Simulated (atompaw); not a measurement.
Hg: PAW (atompaw) pseudisation with PBE, scalar-relativistic reference atom.

```
Element                 : mercury
Generator               : atompaw 4.2.0.5
Type                    : PAW
Functional              : PBE
Relativity              : scalar-relativistic
Frozen core             : [Kr] 4d10 4f14 5s2
Valence charge          : 18
Reference configuration : 5p6 5d10 6s1.75 6p0.25
Partial waves           : 6s (bound): rc 2.15 bohr; 6s channel at 0.65 Ry: rc 2.15 bohr; 5p (bound): rc 1.65 bohr; 6p (bound): rc 2.15 bohr; 5d (bound): rc 2.15 bohr; 5d channel at 4.15 Ry: rc 2.15 bohr
Local potential         : troulliermartins scheme with l = 3 at 0.5 Ry, radius 1.80 bohr
Core correction         : smooth core density matched at 1.15 bohr
Augmentation charge     : sinc compensation charge, radius 1.95 bohr; PAW radius 2.15 bohr; waves and projectors: custom polynom vanderbiltortho
```

All-electron outer shells of the reference configuration (PBE, scalar-relativistic, ld1.x):

| shell | level (eV) | outermost node (bohr) | outermost maximum (bohr) |
| --- | --- | --- | --- |
| 5s | -118.80 | 0.47 | 0.82 |
| 4f | -96.50 | – | 0.37 |
| 5p | -67.14 | 0.51 | 0.93 |
| 5d | -10.46 | 0.55 | 1.17 |
| 6s | -7.26 | 1.08 | 2.18 |
| 6p | -1.37 | 1.28 | 3.30 |

Does the generator finish with these settings?

Yes, a potential is produced.

Estimate the cutoffs (Ry, on a coarse ladder) from which the occupation-weighted sum of valence levels, in a spherical-Bessel basis at the reference potential, stays within 10 and 1 mRy of its value at 400 Ry.

45 Ry and 70 Ry.

What does a ghost test show?

Ghost state, extra bound levels that the all-electron valence spectrum of the same l lacks: s at -211.5 eV. A true bound ghost makes a file unfit for plane-wave use.

Is the overlap operator S = 1 + Σ q|β⟩⟨β| positive definite (Bessel basis up to 400 Ry)?

Yes: its lowest eigenvalue is 0.14 (s channel).

Which valence shell sets the plane-wave cutoff?

5p: its level needs 45 Ry to come within 1 mRy, against 35 Ry for 5d.

Timing: the atompaw run behind this needed 9.8 s (wall time) on one thread (processor not recorded).
